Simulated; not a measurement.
All-electron atom: Ta4+ in [Xe] 4f14 5d1 (the NIST ground configuration). Method: Dirac Kohn-Sham, LDA (Slater exchange, Perdew-Zunger correlation), spin-unpolarised, spherical densities, finite nucleus; open shells fill j = l - 1/2 first; Fermi nuclear charge, rms radius 5.3507 fm; computed with a radial shooting solver on a logarithmic mesh with Libxc functionals.

Unscreened Slater integrals over Kohn-Sham orbitals (eV). Large and small components are both included. Empty in this configuration: 5d5/2.

F0(5d3/2,5d3/2): 14.356
F2(5d3/2,5d3/2): 7.5979
F0(5d3/2,4f7/2): 18.243
F2(5d3/2,4f7/2): 4.5458
G3(5d3/2,4f7/2): 1.6345
G5(5d3/2,4f7/2): 1.2631
F0(5d3/2,4f5/2): 18.274
F2(5d3/2,4f5/2): 4.4790
G1(5d3/2,4f5/2): 1.8494
G3(5d3/2,4f5/2): 1.5838
F0(5d3/2,5p3/2): 16.122
F2(5d3/2,5p3/2): 8.1350
G1(5d3/2,5p3/2): 9.9028
G3(5d3/2,5p3/2): 6.1353
F0(5d3/2,5d5/2): 14.197
F2(5d3/2,5d5/2): 7.5158
G2(5d3/2,5d5/2): 7.5097
G4(5d3/2,5d5/2): 5.0026
F0(4f7/2,4f7/2): 39.360
F2(4f7/2,4f7/2): 18.842
F4(4f7/2,4f7/2): 11.848
F6(4f7/2,4f7/2): 8.5307
F0(4f7/2,4f5/2): 39.665
F2(4f7/2,4f5/2): 18.995
F4(4f7/2,4f5/2): 11.946
G2(4f7/2,4f5/2): 18.926
G4(4f7/2,4f5/2): 11.904
G6(4f7/2,4f5/2): 8.5728
F0(4f7/2,5p3/2): 23.108
F2(4f7/2,5p3/2): 7.4196
G2(4f7/2,5p3/2): 3.3690
G4(4f7/2,5p3/2): 2.6969
F0(4f7/2,5d5/2): 17.879
F2(4f7/2,5d5/2): 4.3506
F4(4f7/2,5d5/2): 2.0872
G1(4f7/2,5d5/2): 1.7860
G3(4f7/2,5d5/2): 1.5331
G5(4f7/2,5d5/2): 1.1886
F0(4f5/2,4f5/2): 39.977
F2(4f5/2,4f5/2): 19.155
F4(4f5/2,4f5/2): 12.049
F0(4f5/2,5p3/2): 23.168
F2(4f5/2,5p3/2): 7.3391
G2(4f5/2,5p3/2): 3.2631
G4(4f5/2,5p3/2): 2.6250
F0(4f5/2,5d5/2): 17.909
F2(4f5/2,5d5/2): 4.2858
F4(4f5/2,5d5/2): 2.0417
G1(4f5/2,5d5/2): 1.7104
G3(4f5/2,5d5/2): 1.4821
G5(4f5/2,5d5/2): 1.1521
F0(5p3/2,5p3/2): 18.953
F2(5p3/2,5p3/2): 10.246
F0(5p3/2,5d5/2): 15.882
F2(5p3/2,5d5/2): 7.9304
G1(5p3/2,5d5/2): 9.5193
G3(5p3/2,5d5/2): 5.9010
F0(5d5/2,5d5/2): 14.046
F2(5d5/2,5d5/2): 7.4439
F4(5d5/2,5d5/2): 4.9596

The run behind this took 0.2 s of wall time on one thread (processor not recorded).
